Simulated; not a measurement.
trans-Fe(MeOH)2(hfac)2 (C₁₂H₁₀F₁₂FeO₆). The state is a quintet with charge 0. Geometry PBE-D4/def2-SVP; atoms count from 1.

```xyz
41

Fe    0.0833    0.2500   -0.2222
O     0.5147    2.0352   -1.3786
C     1.8792    2.4711   -1.4536
H    -0.0486    2.7520   -1.0280
H     1.9752    3.3449   -2.1314
H     2.4576    1.6244   -1.8659
H     2.2856    2.7191   -0.4500
O    -0.3387   -1.4577    1.0997
C    -1.6783   -1.8262    1.4488
H     0.2512   -1.5292    1.8759
H    -1.7021   -2.8391    1.9024
H    -2.2572   -1.8400    0.5071
H    -2.1460   -1.0947    2.1416
O     1.5147   -0.6929   -1.2535
C     1.3748   -1.4008   -2.3029
C     2.7093   -1.8226   -2.9405
F     3.4638   -2.5090   -2.0609
F     3.4040   -0.7176   -3.3081
F     2.5435   -2.5898   -4.0395
C     0.1645   -1.7916   -2.9070
C    -1.0779   -1.3400   -2.4223
C    -2.3742   -1.8463   -3.0770
F    -3.1278   -2.4911   -2.1523
F    -2.1435   -2.7060   -4.0933
F    -3.1010   -0.8173   -3.5560
O    -1.2769   -0.5269   -1.4624
H     0.1907   -2.4500   -3.7818
O    -1.2856    1.4080    0.7424
C    -1.2763    1.7170    1.9792
C    -2.6324    2.2032    2.5190
F    -3.5069    1.1662    2.5583
F    -3.1543    3.1517    1.7200
F    -2.5412    2.7087    3.7688
C    -0.2039    1.5626    2.8785
C     1.0281    1.0208    2.4590
C     2.0248    0.5445    3.5250
F     3.2923    0.8283    3.1964
F     1.9139   -0.8190    3.6125
F     1.7761    1.0483    4.7506
O     1.3769    0.7452    1.2653
H    -0.3510    1.8068    3.9365
```

Single mean-field runs in def2-SVP are fitted with def2-universal-jkfit.

Question: Estimate the Mulliken populations of the heavy atoms from the PBE0/def2-SVP orbitals of the program.

Answer: 
| atom | charge (e) | spin (α − β) | d electrons |
| --- | --- | --- | --- |
| Fe1 | 0.93 | 3.88 | 6.16 |
| O2 | -0.37 | 0.02 | – |
| C3 | 0.07 | 0.00 | – |
| O8 | -0.38 | 0.02 | – |
| C9 | 0.07 | 0.00 | – |
| O14 | -0.41 | 0.04 | – |
| C15 | 0.10 | -0.04 | – |
| C16 | 0.62 | 0.01 | – |
| F17 | -0.18 | 0.00 | – |
| F18 | -0.19 | 0.00 | – |
| F19 | -0.18 | 0.00 | – |
| C20 | -0.15 | 0.03 | – |
| C21 | 0.10 | -0.04 | – |
| C22 | 0.62 | 0.01 | – |
| F23 | -0.19 | 0.00 | – |
| F24 | -0.18 | 0.00 | – |
| F25 | -0.18 | 0.00 | – |
| O26 | -0.41 | 0.04 | – |
| O28 | -0.41 | 0.03 | – |
| C29 | 0.07 | -0.03 | – |
| C30 | 0.63 | 0.00 | – |
| F31 | -0.18 | 0.00 | – |
| F32 | -0.18 | 0.00 | – |
| F33 | -0.18 | 0.00 | – |
| C34 | -0.15 | 0.02 | – |
| C35 | 0.05 | -0.03 | – |
| C36 | 0.63 | 0.00 | – |
| F37 | -0.16 | 0.00 | – |
| F38 | -0.21 | 0.00 | – |
| F39 | -0.18 | 0.00 | – |
| O40 | -0.39 | 0.03 | – |
Mulliken values depend strongly on the basis.

Question: Where does the spin sit?

Answer: Summed by element: Fe 3.88, O 0.19, C -0.07, H 0.01, F 0.00, of 4 unpaired in all. Largest on single atoms: Fe1 3.88, O26 0.04, O14 0.04.

Question: And the Mayer bond orders between heavy atoms (over 0.3)?

Answer: Fe1–O14 0.42 (2.00 Å); Fe1–O26 0.42 (2.00 Å); Fe1–O28 0.39 (2.04 Å); Fe1–O40 0.38 (2.03 Å); O2–C3 0.91 (1.43 Å); O8–C9 0.92 (1.43 Å); O14–C15 1.52 (1.27 Å); C15–C16 0.94 (1.54 Å); C15–C20 1.30 (1.41 Å); C16–F17 1.13 (1.35 Å); C16–F18 1.10 (1.36 Å); C16–F19 1.11 (1.35 Å); C20–C21 1.30 (1.41 Å); C21–C22 0.94 (1.54 Å); C21–O26 1.52 (1.27 Å); C22–F23 1.10 (1.36 Å); C22–F24 1.11 (1.35 Å); C22–F25 1.13 (1.35 Å); O28–C29 1.55 (1.27 Å); C29–C30 0.94 (1.54 Å); C29–C34 1.30 (1.41 Å); C30–F31 1.11 (1.36 Å); C30–F32 1.13 (1.35 Å); C30–F33 1.11 (1.35 Å); C34–C35 1.29 (1.41 Å); C35–C36 0.93 (1.54 Å); C35–O40 1.56 (1.27 Å); C36–F37 1.14 (1.34 Å); C36–F38 1.07 (1.37 Å); C36–F39 1.11 (1.35 Å).
